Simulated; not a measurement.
Reactions of `CC(C)=N`.

Program: an electronic-structure code. Geometries: PBE0-D4/def2-TZVP. ΔE: electronic, gas phase. CCSD(T)/CBS is the MP2 limit (def2-TZVPP, def2-QZVPP) plus CCSD(T) − MP2 in def2-TZVPP, frozen cores. This one scheme is used for every species. Functionals use def2-TZVPP. Elements past krypton have def2 core potentials. For W outer-core shells are correlated without core-valence functions, which leaves a few kJ/mol of doubt a bond. Each species was taken in one conformer, which may not be the lowest.

```csv
reaction,CCSD(T)/CBS(def2) (kJ/mol)
`CC(C)=N` + HCl → `CC(=N)Cl` + CH₄,0
`CC(C)=N` + `[O]=[W]([OH])([OH])([Cl])[Cl]` → `C[O][W](=[O])([OH])([Cl])[Cl]` + `CC=N`,?
`CC(C)=N` + `CC(=N)O` → `COC(C)=N` + `CC=N`,68
`CC(C)=N` + `FC1(S)CO1` → `CSC1(F)CO1` + `CC=N`,21
`CC(C)=N` + `C#CO` → `C#COC` + `CC=N`,65
```

Fill in the missing values. (Best estimate.)

The program gave: `CC(C)=N` + `[O]=[W]([OH])([OH])([Cl])[Cl]` → `C[O][W](=[O])([OH])([Cl])[Cl]` + `CC=N`: +58.0 kJ/mol.

Largest T1 diagnostic: 0.021, for `C[O][W](=[O])([OH])([Cl])[Cl]`.

Wall times of runs on species here: PBE0-D4/def2-TZVP vibrational analysis (9 runs), 1.5 s to 4.8 min each. They ran on 2 to 4 threads of various Arm Neoverse and Intel Xeon processors (where recorded). Some shared hosts; development build.
